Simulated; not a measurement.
Reactions of C2H9GeN, SMILES `NC[CH2][GeH3]`.

Calculated with an electronic-structure code (gas phase, PBE0-D4/def2-TZVP geometries, no zero-point term in ΔE). CBS: MP2 limit from def2 TZ/QZ plus the TZ coupled-cluster correction, frozen cores. This one scheme is used for every species. DFT in def2-TZVPP. For Br, Ge outer-core shells are correlated without core-valence functions, which leaves a few kJ/mol of doubt a bond. Scalar relativity is left out up to krypton. One conformer a species, not always the lowest.

| reaction | CCSD(T)/CBS(def2) (kJ/mol) |
| --- | --- |
| `NC[CH2][GeH3]` + `NB(O)Cl` → `NB(Cl)[O][GeH3]` + `CCN` | -33 |
| `NC[CH2][GeH3]` + `C#CNC` → `C#CN(C)CN` + `[CH3][GeH3]` | -9 |
| `NC[CH2][GeH3]` + H₂ → `C[CH2][GeH3]` + NH₃ | -93 |
| `NC[CH2][GeH3]` + `OC(O)O` → `OC(O)[O][GeH3]` + `CCN` | ? |
| `NC[CH2][GeH3]` + `FC#CS` → `FC#[C][GeH3]` + `NCCS` | -45 |
| `NC[CH2][GeH3]` + `SS` → `S[S][GeH3]` + `CCN` | ? |
| `NC[CH2][GeH3]` + `N=C=S` → `S=C=[N][GeH3]` + `CCN` | ? |
| `NC[CH2][GeH3]` + HBr → `[GeH3][CH2]CBr` + NH₃ | -30 |
| `NC[CH2][GeH3]` + `C=C[SiH](O)O` → `O[SiH](O)/C=[CH]\[GeH3]` + `CCN` | 4 |
| `NC[CH2][GeH3]` + `BS` → `BS[CH2][GeH3]` + CH₃NH₂ | 10 |

Task: Fill in the missing values. (Best estimate.)

Result: Computed: `NC[CH2][GeH3]` + `OC(O)O` → `OC(O)[O][GeH3]` + `CCN`: -42.0 kJ/mol; `NC[CH2][GeH3]` + `SS` → `S[S][GeH3]` + `CCN`: -61.8 kJ/mol; `NC[CH2][GeH3]` + `N=C=S` → `S=C=[N][GeH3]` + `CCN`: -66.0 kJ/mol.

Largest T1 diagnostic: 0.019, for `N=C=S`.

Wall times of runs on species here (2 to 14 atoms): PBE0-D4/def2-TZVPP single point (26 runs), 0.05 to 11 s each on 2 to 4 threads, plus one NVIDIA H100 GPU for one of the runs; PBE0-D4/def2-TZVP vibrational analysis (20 runs), 0.15 s to 3.4 min each on 2 to 4 threads. They ran on various AMD EPYC, Arm Neoverse and Intel Xeon processors (where recorded). Some hosts and some GPUs were shared with other jobs. The program was a development build.
